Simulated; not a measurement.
Computed with an electronic-structure code on PBE0-D4/def2-TZVP structures; ΔE is electronic, products minus reactants. CCSD(T)/CBS adds triple-zeta CCSD(T) − MP2 to the extrapolated MP2 energy (def2 sets, frozen cores). This one scheme is used for every species. Functionals use def2-TZVPP. One conformer a species, not always the lowest.

Consider the ligand exchange at a B–O bond: `FB(Cl)OC(F)(F)F` + NH₃ → `NB(F)Cl` + `OC(F)(F)F`.

| level | ΔE (kJ/mol) |
| --- | --- |
| BLYP-D4 | -17.7 |
| PBE | -25.0 |
| BHLYP | -21.7 |
| HF/def2-TZVPP | -18.5 |

Task: What does CCSD(T)/CBS give? (An estimate is asked.)

Result: The calculation gave: -16.7 kJ/mol. The listed levels differ from it by -1.0, -8.3, -5.0, -1.8 kJ/mol.

Task: What do rigid-rotor, harmonic-oscillator terms from PBE0-D4/def2-TZVP frequencies (298.15 K, 1 bar) make of the CCSD(T)/CBS value? (An estimate is asked.)

Result: Computed: ΔZPE = +5.1 kJ/mol, ΔH = -15.2 kJ/mol, ΔS = 17 J/(mol·K), ΔG = -20.3 kJ/mol.

Largest T1 diagnostic among the species: 0.012.

Leaving LDA and LC-ωPBE aside and taking each functional with its dispersion term where it has one, the values, not all of them listed here, spread over 10.5 kJ/mol, from HSE06-D4 to B97M-V. The D4 term adds +3.8 kJ/mol with B3LYP and +2.4 kJ/mol with PBE0; it sums over pairs of atoms, weighted by their polarisabilities, and B3LYP, whose exchange is more repulsive, gets the larger term.

B3LYP here is the variant with VWN-RPA as its local correlation; programs differ in this.

CCSD(T)/CBS has its own doubt, a few kJ/mol and more with outer-core shells, so smaller differences from it don't rank the levels.

Wall-clock times of runs on species here (4 to 8 atoms): PBE0-D4/def2-TZVPP single point (4 runs), 0.46 to 4.9 s each on 2 threads; PBE0-D4/def2-TZVP vibrational analysis (4 runs), 7.5 s to 1.8 min each on 2 threads, plus one NVIDIA H100 GPU for one of the runs. The processor was AMD EPYC 7R13 (where recorded). Some hosts and some GPUs were shared, and the program was a development build.
